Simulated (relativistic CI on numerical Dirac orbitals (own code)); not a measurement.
Sensitivity of the levels of Rg⁸⁸⁺ to α and to the nuclear radius

These numbers are calculated, not measured: Dirac-Coulomb-Breit CI, separate exchange-only KLI orbitals for each configuration, derivatives by finite differences, unscaled Slater integrals, QED left out (own radial code, finite nucleus).

Configuration list (outside the closed core [Ne]): 3s2 3p6 3d5, 3s2 3p5 3d6, 3s2 3p4 3d7, 3s 3p6 3d6, 3p6 3d7, 3s 3p5 3d7, 3s2 3p6 3d4 4s, 3s2 3p6 3d3 4s2. Levels of other configurations are missing.

With x = (α/α₀)² − 1 an excitation energy changes as ω = ω₀ + qx; K = 2q/ω₀ is the relative enhancement. Terms are leading LS components, so labels can repeat. The field-shift factor is F = δν/δ⟨r²⟩ for the transition from the lowest level.

Lowest level 3s2 3p6 3d5 2D_5/2.

```tsv
Level	ω₀ (cm⁻¹)	q (cm⁻¹)	F (GHz/fm²)
3s2 3p6 3d5 4P_5/2	3668128	4.031e+06	1000
3s2 3p6 3d5 2H_11/2	3784234	3.947e+06	1000
3s2 3p6 3d5 4G_7/2	3798207	4e+06	1000
3s2 3p6 3d5 4D_3/2	3847175	4.036e+06	1000
3s2 3p6 3d5 2G_9/2	3889759	3.985e+06	1010
3s2 3p6 3d5 2D_5/2	3961170	4.01e+06	1010
3s2 3p6 3d5 2G_7/2	4013766	4.009e+06	1010
3s2 3p6 3d5 2S_1/2	4061063	4.053e+06	1010
3s2 3p6 3d5 2D_3/2	4311619	4.067e+06	1040
3s2 3p6 3d5 6S_5/2	7459925	8.067e+06	2000
3s2 3p6 3d5 4G_11/2	7546116	7.989e+06	2010
3s2 3p6 3d5 4D_7/2	7573253	8.042e+06	2000
3s2 3p6 3d5 4G_9/2	7585148	8.011e+06	2000
```

At this charge energies of transitions that change n are usually good to better than 1 %, and those within a shell (Δn = 0) to a few per cent.

Q: Which transition from the lowest level has the largest |K|?

A: 3s2 3p6 3d5 4P_5/2 at 3668128 cm⁻¹, K = 2.2.
